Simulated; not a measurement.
Minus the highest occupied eigenvalue as an estimate of the ionisation energy, Co to Co19+. The LB94 potential has the -1/r tail that LDA and GGA lack but no energy functional. All-electron calculation, Dirac Kohn-Sham, LB94 model potential, spin-unpolarised, spherical densities, finite nucleus; open shells fill j = l - 1/2 first; Fermi nuclear charge, rms radius 3.7875 fm. Program: a radial shooting solver on a logarithmic mesh with Libxc functionals.

| species | configuration | HOMO | -e(HOMO) (eV) | <r> (bohr) | IE, NIST (eV) | kind |
|---|---|---|---|---|---|---|
| Co | [Ar] 3d7 4s2 | 4s1/2 | 9.572 | 2.73 | 7.881 | exp. |
| Co+ | [Ar] 3d8 | 3d5/2 | 19.599 | 1.10 | 17.084 | exp. |
| Co2+ | [Ar] 3d7 | 3d5/2 | 35.963 | 1.01 | 33.5 | semi-emp. |
| Co3+ | [Ar] 3d6 | 3d5/2 | 55.135 | 0.933 | 51.3 | semi-emp. |
| Co4+ | [Ar] 3d5 | 3d5/2 | 76.731 | 0.875 | 79.5 | semi-emp. |
| Co5+ | [Ar] 3d4 | 3d3/2 | 100.79 | 0.825 | 102.0 | semi-emp. |
| Co6+ | [Ar] 3d3 | 3d3/2 | 126.64 | 0.784 | 128.9 | semi-emp. |
| Co7+ | [Ar] 3d2 | 3d3/2 | 154.41 | 0.749 | 158 | semi-emp. |
| Co8+ | [Ar] 3d1 | 3d3/2 | 184.01 | 0.718 | 186.1 | exp. |
| Co9+ | [Ar] | 3p3/2 | 272.80 | 0.719 | 275.4 | semi-emp. |
| Co10+ | [Ne] 3s2 3p5 | 3p3/2 | 304.20 | 0.704 | 305.3 | semi-emp. |
| Co11+ | [Ne] 3s2 3p4 | 3p3/2 | 336.55 | 0.690 | 336.1 | semi-emp. |
| Co12+ | [Ne] 3s2 3p3 | 3p3/2 | 369.84 | 0.676 | 379 | semi-emp. |
| Co13+ | [Ne] 3s2 3p2 | 3p1/2 | 407.08 | 0.657 | 410 | semi-emp. |
| Co14+ | [Ne] 3s2 3p1 | 3p1/2 | 442.45 | 0.644 | 441 | semi-emp. |
| Co15+ | [Ne] 3s2 | 3s1/2 | 513.64 | 0.645 | 512.0 | semi-emp. |
| Co16+ | [Ne] 3s1 | 3s1/2 | 549.96 | 0.634 | 546.59 | semi-emp. |
| Co17+ | [Ne] | 2p3/2 | 1382.6 | 0.221 | 1397.2 | exp. |
| Co18+ | [He] 2s2 2p5 | 2p3/2 | 1485.9 | 0.217 | 1505 | exp. |
| Co19+ | [He] 2s2 2p4 | 2p3/2 | 1591.8 | 0.213 | 1606 | semi-emp. |

Reference values: NIST Atomic Spectra Database (exp. = measured, semi-emp. = semi-empirical, theory = theoretical value adopted there). Spin polarisation and multiplet splitting are left out.

Beside tabulated values, note that spin-unpolarised runs miss the spin-polarisation part of the exchange energy of open shells.

Timing: 20 timed runs behind this took 0.05 to 5.1 s of wall time each (median 0.08 s), on one thread (processor not recorded).
